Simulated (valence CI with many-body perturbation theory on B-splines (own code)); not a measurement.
Values are calculated unless marked as measured or tabulated.
## Lu⁴⁹⁺: what the settings do

Level of theory: configuration interaction combined with many-body perturbation theory (CI+MBPT): four valence electrons over a frozen Dirac-Fock core [Ar], radial functions for each j: 6 s, 6 p, 5 d, 5 f, 1 g, with the one-electron correlation potential Σ1 (screened to all orders), the two-electron term Σ2, the three-electron term Σ3, Breit, model QED; selected single and double excitations, second order for the rest, scaled by the run's own slope (own B-spline code, finite nucleus).

No measured spectrum was set against this ion. As an estimate, large intervals hold to a few tenths of a per cent, small ones and those within an open d or f shell to about a per cent. Only levels of the ground parity were solved; by the run's estimate the other parity begins above the list, which can be wrong where configurations are misplaced.

The reference run has the lowest level (3d3/2^4) J=0 and an ionisation energy of 4404.08 eV. Its largest variational space holds 7991 state functions.

Levels are named by their leading jj configuration (3d3/2^4 stands for four electrons in 3d with j = 3/2), which in mixed levels can hold well under half, so a name can repeat and another be missing. Letters in brackets count levels of one name in rising energy.

Changed runs:
A. highest l in the core sums 6 → 4; three-electron term on → off
B. screening of Σ1 on → off; logarithmic knot step 0.27 → 0.4
C. screening of Σ1 on → off
D. correlating orbitals by l 3 3 3 3 1 → 0 0 0 0 0 (bad on purpose)

Excitation energies of the reference run in cm⁻¹, and shifts in cm⁻¹:

```csv
Level,Reference,A,B,C,D
(3d3/2^3 3d5/2) J=1,414723,-1101,+208,+210,-1392
(3d3/2^3 3d5/2) J=4,507208,+395,+210,+212,-466
(3d3/2^3 3d5/2) J=2,526928,-1210,+222,+224,-331
(3d3/2^3 3d5/2) J=3,554055,-379,+219,+221,-39
(3d3/2^2 3d5/2^2) J=0 [a],896429,+176,+417,+420,-1577
(3d3/2^2 3d5/2^2) J=2 [a],903952,-1790,+407,+410,-1182
(3d3/2^2 3d5/2^2) J=4 [a],918502,-742,+418,+422,-1705
(3d3/2^2 3d5/2^2) J=3 [a],933863,-872,+418,+422,-1471
(3d3/2^2 3d5/2^2) J=5,963604,-325,+417,+420,-1277
(3d3/2^2 3d5/2^2) J=6,985857,+134,+417,+421,-1141
(3d3/2^2 3d5/2^2) J=1,1000220,-1316,+425,+428,-421
(3d3/2^2 3d5/2^2) J=3 [b],1027250,-524,+417,+420,-43
Ionisation energy (eV),4404.08,-0.06,-0.06,-0.05,-0.48
```

Time and hardware: 5 timed runs behind this needed 12 to 18 s of wall time each (median 15 s), on one thread of Arm Neoverse V1. The hosts were shared with other jobs.
